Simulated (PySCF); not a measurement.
Cl$_{2}$Hg, triplet, geometry from GFN2-xTB (such geometries of metal compounds can be far from the true shape) (a higher spin typed on purpose: for a closed-shell molecule this is an excited state) (core potentials on Hg); B3LYP/def2-SVP, IEF-PCM(water) run with PySCF.

A correct input:

The PySCF input:
```python
from pyscf import gto, scf, dft, solvent

mol = gto.Mole()
mol.atom = '''
    Hg    0.284765   -0.616798    0.275319
    Cl    0.359035    1.548700   -1.493959
    Cl   -1.699106    1.353879    0.198342
'''
mol.basis = 'def2-svp'
mol.ecp = {'Hg': 'def2-svp'}
mol.charge = 0
mol.spin = 2
mol.verbose = 3
mol.build()

mf = dft.UKS(mol)
mf.xc = 'b3lyp'
mf = mf.PCM()
mf.with_solvent.method = 'IEF-PCM'
mf.with_solvent.eps = 78.3553
mf.kernel()
```

It converges to -1073.65658 Eh.

Edit:
```diff
 mf.with_solvent.method = 'IEF-PCM'
-mf.with_solvent.eps = 78.3553
+mf.with_solvent.eps = 1.78
 mf.kernel()
```

### Question
What does the program do after this edit?

### Answer
The optical dielectric constant of water was typed for the static one. The run ends without an error, but with the wrong result: -1073.64357 Eh against -1073.65658 Eh for the correct input (8.16 kcal/mol).

Edit:
```diff
 mf.xc = 'b3lyp'
-mf = mf.PCM()
-mf.with_solvent.method = 'IEF-PCM'
-mf.with_solvent.eps = 78.3553
+mf.PCM()
 mf.kernel()
```

### Question
Predict the outcome of the edited job.

### Answer
mf.PCM() returns a new object, which wasn't kept. The run ends without an error, but with the wrong result: -1073.63778 Eh against -1073.65658 Eh for the correct input (11.79 kcal/mol). It is a gas-phase run: mf stays a plain UKS object, with no solvent term in the energy.

Edit:
```diff
 mf.with_solvent.method = 'IEF-PCM'
-mf.with_solvent.eps = 78.3553
+mf.with_solvent.eps = 'water'
 mf.kernel()
```

### Question
What does the program do after this edit?

### Answer
Eps was given the solvent's name. The run stops with an error: `TypeError: unsupported operand type(s) for -: 'str' and 'float'`.
